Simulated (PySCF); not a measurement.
Precursor series Zn Cl-N(CH3)2. Gas-phase values, no solvent. One relaxed conformer stands for each flexible species; it need not be the lowest.

Computed with PBE-D3(BJ)/def2-TZVP // TPSS-D3(BJ)/def2-SVP (PySCF). 

```csv
species,HOMO–LUMO gap (eV),LUMO (eV),mean distance from the central atom to its bonded neighbours (Å)
0 of 2 Cl replaced by N(CH3)2 ([Zn(Cl)2]),?,?,2.104
1 of 2 Cl replaced by N(CH3)2,3.09,-1.83,1.966
2 of 2 Cl replaced by N(CH3)2 ([Zn(N(CH3)2)2]),3.40,-1.10,1.815
```

Fill in the missing entries.


- 0 of 2 Cl replaced by N(CH3)2 ([Zn(Cl)2]), HOMO–LUMO gap (eV): 5.04
- 0 of 2 Cl replaced by N(CH3)2 ([Zn(Cl)2]), LUMO (eV): -2.70
